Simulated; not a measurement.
Two structures of CH₆BF₂N, closed shell, reached by relaxing down either side of one saddle point (PBE0-D4/def2-TZVP). Energies are electronic, without zero-point energy. Computed with an electronic-structure code (basis: def2-TZVPP and def2-QZVPP); correlated methods freeze the cores. Extrapolation: Hartree–Fock as exp(−7.88 √X), correlation as X^−2.97. First:

B1  (0.053, 0.806, -1.361)
N2  (1.437, 0.659, -1.300)
F3  (-0.709, -0.095, -1.974)
F4  (-0.553, 1.855, -0.812)
H5  (0.170, -0.732, 1.206)
C6  (-0.834, -0.886, 1.600)
H7  (2.029, 1.330, -0.846)
H8  (1.913, -0.122, -1.711)
H9  (-1.566, -0.433, 0.932)
H10  (-1.031, -1.955, 1.680)
H11  (-0.911, -0.426, 2.585)
(Å)

Second:

| atom | x (Å) | y (Å) | z (Å) |
| --- | --- | --- | --- |
| B1 | -0.4399 | 0.1838 | -0.4705 |
| N2 | 1.2496 | 0.1785 | -0.5098 |
| F3 | -0.7465 | -0.6327 | -1.5485 |
| F4 | -0.7207 | 1.5161 | -0.7330 |
| H5 | 1.6167 | -0.7585 | -0.3817 |
| C6 | -0.9249 | -0.3497 | 0.9506 |
| H7 | 1.6351 | 0.7877 | 0.2039 |
| H8 | 1.5399 | 0.5204 | -1.4217 |
| H9 | -2.0181 | -0.3472 | 0.9792 |
| H10 | -0.6058 | -1.3776 | 1.1512 |
| H11 | -0.5856 | 0.2792 | 1.7801 |

Which bonds change from the first to the second?

BNH₂F₂ ([NH2][B]([F])[F]) + CH₄ → CH₃BF₂ ([CH3][B]([F])[F]) + NH₃ (still joined by a long B–N bond); bonds formed: B1–C6, N2–H5; bonds broken: H5–C6; bonds weakened to dative contacts: B1–N2.

Give the saddle point's structure and its height above each. (An estimate is asked for; the value comes from the calculation.)

The calculation gives: 241.4 kJ/mol above the first and 198.9 kJ/mol above the second (CCSD(T) at an estimated basis limit (MP2 extrapolated from triple and quadruple zeta, plus CCSD(T) − MP2 in triple zeta)).
| atom | x (Å) | y (Å) | z (Å) |
| --- | --- | --- | --- |
| B1 | -0.2930 | 0.3862 | -0.6089 |
| N2 | 1.2583 | 0.2665 | -0.6169 |
| F3 | -0.8845 | -0.3279 | -1.6000 |
| F4 | -0.7259 | 1.6580 | -0.4167 |
| H5 | 0.5664 | -0.2738 | 0.3817 |
| C6 | -0.6675 | -0.5177 | 0.9593 |
| H7 | 1.7781 | 1.1193 | -0.4723 |
| H8 | 1.6627 | -0.3197 | -1.3320 |
| H9 | -1.7265 | -0.3279 | 0.7760 |
| H10 | -0.5436 | -1.6021 | 1.0080 |
| H11 | -0.4247 | -0.0609 | 1.9215 |

T1 diagnostic: at most 0.011. The start structure is not quite a true minimum (one mode of 46i cm⁻¹).

Labels in which every atom is bracketed show which atoms are joined, not bond orders.

For scale, one of the runs: CCSD(T)/def2-TZVPP, 239 basis functions, launched by `dft run in.yaml --threads 4 --pin off --events-out ev --progress --plain --max-ram 9574MiB`. Hardware: 4 CPU threads of an Arm Neoverse V2, shared host. Wall time 2.3 min; peak host memory 5 GiB.
